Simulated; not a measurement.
`N[SiH2]C(F)S` + H₂ → `FC([SiH3])S` + NH₃  (hydrogenolysis of the Si–N bond)

Gas-phase electronic energies from the program, PBE0-D4/def2-TZVP geometries. CCSD(T)/CBS adds triple-zeta CCSD(T) − MP2 to the extrapolated MP2 energy (def2 sets, frozen cores). This one scheme is used for every species. Functionals use def2-TZVPP. One conformer a species, not always the lowest.

```csv
level,ΔE (kJ/mol),difference from CCSD(T)/CBS
r2SCAN-D4,38.0,3.4
B97M-V,31.4,-3.2
BHLYP-D4,34.5,-0.1
PBE,27.6,-7.0
r2SCAN,36.4,1.8
r2SCANh,35.6,1.0
HF/def2-SVP,12.6,-22.0
HF/def2-TZVPP,18.6,-16.0
SCS-MP2/def2-TZVPP,33.6,-1.0
HF/def2-QZVPP,18.7,-15.9
CCSD(T)/CBS,34.6,0
```

Largest T1 diagnostic among the species: 0.012.

Leaving LDA and LC-ωPBE aside and taking each functional with its dispersion term where it has one, the values spread over 6.6 kJ/mol, from B97M-V to r2SCAN-D4. LDA lies +12.1 kJ/mol from PBE without D4. At CCSD(T), def2-SVP lies −13.7 kJ/mol from the extrapolated value and def2-TZVPP −3.2 kJ/mol. In def2-TZVPP, CCSD(T) changes the Hartree–Fock value by +12.9 kJ/mol (the triples alone add +3.2 kJ/mol) and MP2 changes it by +20.7 kJ/mol.

CCSD(T)/CBS has its own doubt, a few kJ/mol and more with outer-core shells, so smaller differences from it don't rank the levels.

Wall times of runs on species here (2 to 11 atoms): PBE0-D4/def2-TZVPP single point (4 runs), 0.05 to 3.6 s each; PBE0-D4/def2-TZVP vibrational analysis (4 runs), 0.15 s to 2.3 min each. They ran on 2 to 4 threads of various AMD EPYC, Arm Neoverse and Intel Xeon processors (where recorded). Some hosts were shared, so the times are rough. The program was a development build.
